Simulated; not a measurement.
Values are calculated unless marked as measured or tabulated.
Correlation energies from several functionals, in hartree. Species: Ra2+ [Rn]; He [He]; Tm51+ [Ar]; Ne [Ne]. Level of theory: non-relativistic Kohn-Sham, exchange-only LDA, spin-polarised, spherical densities, point nucleus (a radial shooting solver on a logarithmic mesh with Libxc functionals). Every spin shell is full or empty, so the densities are truly spherical. Functionals are evaluated on that one density, not self-consistently.

\begin{tabular}{lrrrr}
functional & Ra2+ & He & Tm51+ & Ne \\ \hline
PW92 & -9.1233 & -0.11055 & -2.3072 & -0.73854 \\
VWN5 & -9.1594 & -0.11092 & -2.3147 & -0.74209 \\
PZ & -9.1343 & -0.11039 & -2.3152 & -0.73593 \\
PBE & -5.3921 & -0.040776 & -0.89720 & -0.34542 \\
LYP & -4.7180 & -0.043400 & -0.94884 & -0.38242 \\
P86 & -6.0592 & -0.042864 & -1.3869 & -0.38368 \\
AM05 & -8.6103 & -0.096127 & -2.1126 & -0.66351 \\
OP (B88) & -4.6345 & -0.050542 & -0.95830 & -0.37635 \\
SCAN & -5.4162 & -0.037539 & -0.90326 & -0.34356 \\
r2SCAN & -5.4372 & -0.037539 & -0.91141 & -0.34572 \\
Tao-Mo & -5.2748 & -0.028407 & -0.84778 & -0.30963 \\
\end{tabular}

Run times: 4 timed runs behind this needed 0.07 to 0.33 s of wall time each, on one thread (processor not recorded).
